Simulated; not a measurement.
Task: Species: Cm0.7+. Configuration: [Rn] 5f7 6d1 7s1.3 (fractional occupations, a model configuration). Method: Dirac Kohn-Sham, PBE, spin-unpolarised, spherical densities, finite nucleus; open shells are shared between the two j in proportion to 2j + 1; Fermi nuclear charge, rms radius 5.8153 fm; computed with a radial shooting solver on a logarithmic mesh with Libxc functionals. Some entries of the table are withheld. Estimate them.

orbital  occ.  eigenvalue (eV)  <1/r> (bohr^-1)  <r> (bohr)
1s1/2       2        -128366.2            132.4     0.01281
2s1/2       2        -24376.86            33.81     0.05290
2p1/2       2        -23571.24            33.83     0.04254
2p3/2       4        -18832.22            23.94     0.05333
3s1/2       2        -6243.522            12.25      0.1380
3p1/2       2        -5869.299              (1)      0.1292
3p3/2       4        -4765.209              (2)      0.1486
3d3/2       4        -4170.000              (3)      0.1278
3d5/2       6        -3951.517              (4)      0.1334
4s1/2       2        -1635.907            5.255      0.2987
4p1/2       2        -1463.626            5.149      0.2961
4p3/2       4        -1169.607            4.251      0.3337
4d3/2       4        -895.0840            4.075      0.3287
4d5/2       6        -841.7989            3.898      0.3397
4f5/2       6              (5)            3.647      0.3250
4f7/2       8              (6)            3.581      0.3303
5s1/2       2        -375.8868            2.363      0.6142
5p1/2       2        -306.5676            2.253      0.6352
5p3/2       4        -233.3686            1.914      0.7147
5d3/2       4        -131.3567            1.695      0.7894
5d5/2       6        -120.4140            1.627      0.8170
6s1/2       2         -59.9254           0.9951       1.348
6p1/2       2         -39.3872              (7)         (8)
6p3/2       4         -27.5260              (9)        (10)
5f5/2       3         -11.7962            1.106       1.211
5f7/2       4         -10.3987            1.074       1.251
7s1/2     1.3          -8.1958           0.3459       3.627
6d3/2     0.4          -6.4024           0.4590       2.810
6d5/2     0.6          -5.7419           0.4291       2.997

Result: 
(1) 3p1/2 <1/r> (bohr^-1): 12.17
(2) 3p3/2 <1/r> (bohr^-1): 9.547
(3) 3d3/2 <1/r> (bohr^-1): 9.451
(4) 3d5/2 <1/r> (bohr^-1): 8.946
(5) 4f5/2 eigenvalue (eV): -480.3679
(6) 4f7/2 eigenvalue (eV): -465.9808
(7) 6p1/2 <1/r> (bohr^-1): 0.8832
(8) 6p1/2 <r> (bohr): 1.501
(9) 6p3/2 <1/r> (bohr^-1): 0.7363
(10) 6p3/2 <r> (bohr): 1.754

The run behind this took 0.3 s on one thread (processor not recorded).
